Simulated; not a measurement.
Values are calculated unless marked as measured or tabulated.
Q: Valence configurations of Cf+ (all share [Rn]). Level of theory: scalar-relativistic Kohn-Sham, LDA (Slater exchange, Perdew-Wang correlation), spin-polarised, spherical densities, finite nucleus; open shells are filled with parallel spins first (spin-orbit coupling, left out, can overturn this in heavy ions); Fermi nuclear charge, rms radius 5.84 fm (estimated from 0.836 A^(1/3) + 0.57 fm) (a radial shooting solver on a logarithmic mesh with Libxc functionals). Order these by energy: 5f9.5 6d0.5 7s1; 5f9 7s1 7p1; 5f10 7s1; 5f10 6d1; 5f9 7s2; 5f9.5 7s1 7p0.5; 5f9 6d1 7s1; 5f11; 5f9.5 6d1 7s0.5; 5f9 7s1.5 7p0.5.

A: From the lowest, in eV above it: 5f10 7s1 0.000; 5f9.5 6d0.5 7s1 1.561; 5f11 1.605; 5f9 7s2 2.280; 5f9.5 7s1 7p0.5 2.687; 5f9.5 6d1 7s0.5 2.900; 5f10 6d1 2.925; 5f9 6d1 7s1 3.661; 5f9 7s1.5 7p0.5 4.558; 5f9 7s1 7p1 6.608. NIST lists [Rn] 5f10 7s1 as the ground configuration; this level of theory agrees among the configurations tried. The energies are those of spherical high-spin densities, not of single terms.

Time and hardware: 10 timed runs behind this took 0.36 to 0.41 s of wall time each (median 0.39 s), on one thread (processor not recorded).
